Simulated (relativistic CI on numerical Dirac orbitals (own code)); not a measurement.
# One change at a time: Fr XL

Base calculation: Dirac-Coulomb-Breit CI, KLI orbitals optimised for each configuration, model QED (radiative potential, 1s self-energy scaled to tabulated hydrogen-like ionisation energies), unscaled Slater integrals.

CI space (outside the closed core [Ar] 3d10): 4s2.4p6.4d10.4f2, 4s2.4p6.4d9.4f3, 4s2.4p6.4d10.4f.5s, 4s2.4p5.4d10.4f3, 4s2.4p6.4d10.4f.5p, 4s2.4p6.4d10.5s2, 4s.4p6.4d10.4f3, 4s2.4p6.4d10.5s.5p, 4s2.4p6.4d10.4f.5d, 4s2.4p6.4d9.4f2.5s, 4s2.4p6.4d10.5p2, 4s2.4p6.4d10.5s.5d, 4s2.4p6.4d10.4f.5f, 4s2.4p6.4d9.4f2.5p, 4s2.4p6.4d10.5p.5d, 4s2.4p6.4d10.4f.5g, 4s2.4p6.4d10.4f.6s, 4s2.4p6.4d10.5d2, 4s2.4p6.4d10.4f.6p, 4s2.4p5.4d10.4f2.5s, 4s2.4p6.4d10.4f.6d, 4s2.4p6.4d10.4f.6g, 4s2.4p6.4d10.4f.7s, 4s.4p6.4d10.4f.5s2, 4s.4p6.4d10.4f.5p2. Double excitations out of closed p, d and f shells are left out; levels of such configurations are missing from the list, as are those of other unlisted configurations, and high levels can miss mixing partners.

Variants: (1) non-relativistic limit; (2) one mean potential for all configurations. Shifts of the energy above 4s2.4p6.4d10.4f2 3H_4, in cm⁻¹, for the lowest level and the first level of each name with at least 55 % of one term (blank where a level changes its place among those of its configuration and J or its character, or is not in the variant):

| Level | Base | Δ(1) | Δ(2) |
| --- | --- | --- | --- |
| 4s2.4p6.4d10.4f2 3H_4 | 0 | 0 | 0 |
| 4s2.4p6.4d10.4f2 3F_2 | 31385 | -13116 | -5 |
| 4s2.4p6.4d10.4f2 3H_5 | 80273 | -80273 | -140 |
| 4s2.4p6.4d10.4f2 3F_3 | 99589 | -81320 | -138 |
| 4s2.4p6.4d10.4f2 3P_0 | 117952 | -31342 | -13 |
| 4s2.4p6.4d10.4f2 3H_6 | 131062 | -131062 | -180 |
| 4s2.4p6.4d10.4f2 3P_1 | 169096 | -82486 | -132 |
| 4s2.4p6.4d10.4f2 3F_4 | 185916 |  | -281 |
| 4s2.4p6.4d10.4f2 1I_6 | 194474 | -112219 | -241 |
| 4s2.4p6.4d10.4f2 1S_0 | 339035 | -132295 | -258 |
| 4s2.4p6.4d9.4f3 5G°_2 | 2122889 | -66241 | -267 |
| 4s2.4p6.4d9.4f3 5D°_0 | 2192428 | -126098 | -117 |

At this charge energies of transitions that change n are usually good to better than 1 %, and those within a shell (Δn = 0) to a few per cent. Terms inside the open d or f shell come out 10 to 20 % too wide with unscaled integrals.

Ionisation energy from the two ground configurations alone: base 1721.14 eV. The NIST ASD value (theoretical) is 1740 eV.

LS names give the leading component of a level, which can be under half, so a name can repeat, a term be missing and a line seem to break the LS rules.

Timing: 3 timed runs behind this took 1.4 to 2.6 s of wall time each, on one thread of Intel Xeon 6975P-C (Granite Rapids). The hosts were shared, so the times are rough.
